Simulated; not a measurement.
One start relaxed at several levels (unnamed code in def2-TZVP with def2 ECPs; PBE unrestricted, r2SCAN unrestricted, B3LYP (VWN5) unrestricted, PBE0 unrestricted): [HfF3]+, multiplicity 1.

```xyz
4

Hf     0.0992     0.7003     0.2197
F      1.5554    -0.3606    -0.1655
F     -0.7863    -0.5616     1.2748
F     -0.8684     0.2219    -1.3290
```
Charge +1, spin multiplicity 1.

Bonds are judged by distance (1.2 times the sum of covalent radii, 1.32 for bridging hydrogen, 1.5 where pieces are held stiffly; atoms across a flat four-ring of two O, N, S or halogen bridges, and doubly bridged s-block atoms, are not joined).

| level | first stationary point | lowering from it (kcal/mol) | final structure | point group | F–Hf bonds (Å) | lowest mode (cm⁻¹) | rough cost (core-s, shared machine) |
|---|---|---|---|---|---|---|---|
| PBE | minimum | 0.0 | same bonds, pyramidal, angles summing to 321° | C3v | 1.854 | 142 | 50 |
| r2SCAN | minimum | 0.0 | same bonds, pyramidal, angles summing to 322° | C3v | 1.845 | 142 | 90 |
| B3LYP (VWN5) | minimum | 0.0 | same bonds, pyramidal, angles summing to 327° | C3v | 1.853 | 133 | 70 |
| PBE0 | minimum | 0.0 | same bonds, pyramidal, angles summing to 326° | C3v | 1.841 | 134 | 70 |

No other multiplicity that converged ends lower. At the end point <S²> = 0.00. Spin–orbit coupling is left out, which matters for heavy atoms.
